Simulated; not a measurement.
The gradient vanishes at this geometry of Si(Me)Cl3 (point group C3v).

```xyz
8

C     -1.0438     0.0001     0.1431
Si     0.7851     0.0001    -0.1650
Cl     1.8150     0.3255     1.5856
Cl     1.3890    -1.8058    -0.9431
Cl     1.2953     1.4807    -1.4989
H     -1.3036    -0.7930     0.8579
H     -1.3544     0.9696     0.5564
H     -1.5826    -0.1765    -0.7981
```
Charge 0, spin multiplicity 1.

Question: A frequency calculation with PBE/def2-TZVP, restricted as run follows. What does it show?

Answer: Minimum. Harmonic wavenumbers (cm⁻¹): 147, 147, 159, 209, 209, 223 (the lowest ones).
